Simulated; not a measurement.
Results of a calculation; reference values are marked as such.
Q: All-electron atom: the hassium ion Hs2+ in [Rn] 5f14 6d5 7s1. Level of theory: Dirac Kohn-Sham, PW91, spin-unpolarised, spherical densities, finite nucleus; open shells fill j = l - 1/2 first; Fermi nuclear charge, rms radius 5.97 fm (estimated from 0.836 A^(1/3) + 0.57 fm) (a radial shooting solver on a logarithmic mesh with Libxc functionals). Some entries of the table are withheld. Estimate them.

orbital,occ.,eigenvalue (eV),<r> (bohr),<1/r> (bohr^-1)
1s1/2,2,-173502.3,0.01052,169.8
2s1/2,2,-34643.09,0.04319,44.91
2p1/2,2,-33695.89,0.03386,45.30
2p3/2,4,-24862.14,0.04654,27.52
3s1/2,2,-9192.158,0.1139,15.89
3p1/2,2,(1),0.1056,15.89
3p3/2,4,(2),0.1282,11.16
3d3/2,4,-5896.372,0.1095,11.06
3d5/2,6,-5518.026,0.1158,10.30
4s1/2,2,-2577.111,0.2447,6.784
4p1/2,2,(3),0.2404,6.699
4p3/2,4,(4),0.2822,5.086
4d3/2,4,-1415.572,(5),4.917
4d5/2,6,-1315.943,(6),4.647
4f5/2,6,-860.7347,0.2655,4.427
4f7/2,8,-831.8920,0.2708,4.326
5s1/2,2,-651.8766,0.4882,(7)
5p1/2,2,-555.2852,0.4980,3.014
5p3/2,4,-390.5753,0.5823,2.388
5d3/2,4,-249.5990,0.6224,2.178
5d5/2,6,-225.8270,0.6490,2.066
6s1/2,2,-122.3107,1.028,1.346
6p1/2,2,-89.8326,1.112,1.229
5f5/2,6,-63.3458,0.7931,1.649
6p3/2,4,-59.2873,1.358,0.9601
5f7/2,8,-58.8537,0.8138,1.604
6d3/2,4,-23.9836,1.838,0.6972
7s1/2,1,-23.5828,2.513,(8)
6d5/2,1,-21.7545,1.958,0.6509
7p1/2,0,-16.7468,2.964,0.4262
7p3/2,0,-13.2042,3.583,0.3472

A: 
(1) 3p1/2 eigenvalue (eV): -8733.846
(2) 3p3/2 eigenvalue (eV): -6616.245
(3) 4p1/2 eigenvalue (eV): -2355.812
(4) 4p3/2 eigenvalue (eV): -1761.617
(5) 4d3/2 <r> (bohr): 0.2741
(6) 4d5/2 <r> (bohr): 0.2855
(7) 5s1/2 <1/r> (bohr^-1): 3.119
(8) 7s1/2 <1/r> (bohr^-1): 0.5078

Run time: the calculation behind this took 0.31 s of wall time on one thread (processor not recorded).
